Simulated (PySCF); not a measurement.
**A series of related molecules**

The calculation used quadratic response CAM-B3LYP/aug-cc-pVDZ first hyperpolarisability, Taylor convention, gas phase in PySCF. Geometry: PBE0-D3(BJ)/def2-SVP.

Each molecule in one low-energy conformer.

(1) How does the norm of the vector part βᵢ = ⅓ Σⱼ (βᵢⱼⱼ + βⱼᵢⱼ + βⱼⱼᵢ) of the static first hyperpolarisability change along this series?
- Cc1cccc(=O)cc1 (H replaced by CH3)
- O=c1cccc([SiH3])cc1 (H replaced by SiH3)
- C=Cc1cccc(=O)cc1 (H replaced by vinyl)

Answers

(1) 
| molecule | static β vector norm (au) | static β HRS (au) | S1 (eV) |
| --- | --- | --- | --- |
| Cc1cccc(=O)cc1 | 86 | 48 | 3.94 |
| O=c1cccc([SiH3])cc1 | 203 | 81 | 3.89 |
| C=Cc1cccc(=O)cc1 | 27 | 47 | 3.74 |

The norm of the vector part βᵢ = ⅓ Σⱼ (βᵢⱼⱼ + βⱼᵢⱼ + βⱼⱼᵢ) of the static first hyperpolarisability is lowest for C=Cc1cccc(=O)cc1 and highest for O=c1cccc([SiH3])cc1.

Time and hardware: 3 timed runs behind this (inputs of 17 to 18 atoms) took 51 s to 1.9 min of wall time each, on one thread of Arm Neoverse V1 or Intel Xeon 6975P-C. The hosts were shared with other jobs.
